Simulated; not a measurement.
All-electron atom: Cs I in [Kr] 4d10 5s2 5p5.5 6s1 6p0.5 (fractional occupations, a model configuration).

Method: Dirac Kohn-Sham, PBEsol, spin-unpolarised, spherical densities, finite nucleus; open shells fill j = l - 1/2 first; Fermi nuclear charge, rms radius 4.8041 fm; computed with a radial shooting solver on a logarithmic mesh with Libxc functionals.

Energy parts (eV):
part                      energy
total                 -211884.43
kinetic                225606.38
electron-nucleus      -515159.96
Hartree                 82822.27
exchange-correlation    -5153.12

Orbitals (lengths in bohr, moments of r in powers of bohr; <r^-3> diverges for s and p1/2):
\begin{tabular}{lrrr}
orbital & occ. & eigenvalue (eV) & <r^-3> \\ \hline
1s1/2 & 2 & -35754.42 & - \\
2s1/2 & 2 & -5609.320 & - \\
2p1/2 & 2 & -5278.179 & - \\
2p3/2 & 4 & -4926.170 & 5921 \\
3s1/2 & 2 & -1168.330 & - \\
3p1/2 & 2 & -1029.908 & - \\
3p3/2 & 4 & -962.4614 & 1161 \\
3d3/2 & 4 & -718.9261 & 187.8 \\
3d5/2 & 6 & -704.6008 & 172.6 \\
4s1/2 & 2 & -222.7096 & - \\
4p1/2 & 2 & -173.0286 & - \\
4p3/2 & 4 & -159.2257 & 238.2 \\
4d3/2 & 4 & -78.4103 & 30.66 \\
4d5/2 & 6 & -76.1203 & 27.91 \\
5s1/2 & 2 & -29.3016 & - \\
5p1/2 & 2 & -17.0265 & - \\
5p3/2 & 3.5 & -15.3088 & 29.35 \\
5d3/2 & 0 & -1.4791 & 1.070 \\
5d5/2 & 0 & -1.4022 & 0.9392 \\
6s1/2 & 1 & -2.9146 & - \\
6p1/2 & 0.5 & -1.3167 & - \\
6p3/2 & 0 & -1.2141 & 1.778 \\
\end{tabular}

The highest occupied level is 6p1/2 at -1.317 eV. The configuration is held as typed, so some empty levels lie below it. Summed over all electrons, <r^2> = 105.1 bohr^2, which gives a Langevin (diamagnetic) susceptibility term of -83.2 x 10^-6 cm^3/mol. The electron density at the nucleus is 2.958e+05 e/bohr^3.

Cost: the calculation behind this took 0.2 s on one thread (processor not recorded).
